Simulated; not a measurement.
Results of a calculation; reference values are marked as such.
All-electron atom: Pa+ in [Hg] 5f3 6p5 7s2 (not the ground configuration).

Code: a radial shooting solver on a logarithmic mesh with Libxc functionals. Model: Dirac Kohn-Sham, BLYP, spin-unpolarised, spherical densities, finite nucleus; open shells fill j = l - 1/2 first; Fermi nuclear charge, rms radius 5.6995 fm.

Energy parts (hartree):
total: -27286.8413
kinetic: 33182.0801
electron-nucleus: -70184.4425
Hartree: 10185.5702
exchange-correlation: -470.0491

Orbitals (lengths in bohr, moments of r in powers of bohr; <r^-3> diverges for s and p1/2):
1s1/2: occ. 2; eigenvalue (hartree) -4139.579; <r^2> 0.0002703
2s1/2: occ. 2; eigenvalue (hartree) -770.1208; <r^2> 0.003988
2p1/2: occ. 2; eigenvalue (hartree) -743.0975; <r^2> 0.002751
2p3/2: occ. 4; eigenvalue (hartree) -609.8467; <r^-3> 33960; <r^2> 0.003917
3s1/2: occ. 2; eigenvalue (hartree) -193.7630; <r^2> 0.02579
3p1/2: occ. 2; eigenvalue (hartree) -181.3133; <r^2> 0.02317
3p3/2: occ. 4; eigenvalue (hartree) -150.7044; <r^-3> 8383; <r^2> 0.02931
3d3/2: occ. 4; eigenvalue (hartree) -130.6260; <r^-3> 1490; <r^2> 0.02203
3d5/2: occ. 6; eigenvalue (hartree) -124.3771; <r^-3> 1154; <r^2> 0.02366
4s1/2: occ. 2; eigenvalue (hartree) -49.10434; <r^2> 0.1200
4p1/2: occ. 2; eigenvalue (hartree) -43.48306; <r^2> 0.1198
4p3/2: occ. 4; eigenvalue (hartree) -35.54881; <r^-3> 2196; <r^2> 0.1477
4d3/2: occ. 4; eigenvalue (hartree) -26.49584; <r^-3> 364.9; <r^2> 0.1477
4d5/2: occ. 6; eigenvalue (hartree) -25.03187; <r^-3> 275.1; <r^2> 0.1566
4f5/2: occ. 6; eigenvalue (hartree) -13.14344; <r^-3> 67.24; <r^2> 0.1519
4f7/2: occ. 8; eigenvalue (hartree) -12.76615; <r^-3> 63.02; <r^2> 0.1564
5s1/2: occ. 2; eigenvalue (hartree) -10.93749; <r^2> 0.5220
5p1/2: occ. 2; eigenvalue (hartree) -8.77247; <r^2> 0.5695
5p3/2: occ. 4; eigenvalue (hartree) -6.92749; <r^-3> 508.0; <r^2> 0.7041
5d3/2: occ. 4; eigenvalue (hartree) -3.75209; <r^-3> 68.71; <r^2> 0.9089
5d5/2: occ. 6; eigenvalue (hartree) -3.48147; <r^-3> 51.03; <r^2> 0.9688
6s1/2: occ. 2; eigenvalue (hartree) -1.89456; <r^2> 2.579
6p1/2: occ. 2; eigenvalue (hartree) -1.28009; <r^2> 3.260
6p3/2: occ. 3; eigenvalue (hartree) -0.98358; <r^-3> 78.63; <r^2> 4.224
7s1/2: occ. 2; eigenvalue (hartree) -0.35274; <r^2> 16.00
5f5/2: occ. 3; eigenvalue (hartree) -0.31434; <r^-3> 4.697; <r^2> 3.230
5f7/2: occ. 0; eigenvalue (hartree) -0.28974; <r^-3> 4.236; <r^2> 3.481

The highest occupied level is 5f5/2 at -8.554 eV. The density falls to 0.001 e/bohr^3 at r = 5.07 bohr. The electron density at the nucleus is 5.725e+06 e/bohr^3. Summed over all electrons, <r^2> = 85.73 bohr^2, which gives a Langevin (diamagnetic) susceptibility term of -67.9 x 10^-6 cm^3/mol.

Cost: the run behind this took 0.36 s of wall time on one thread (processor not recorded).
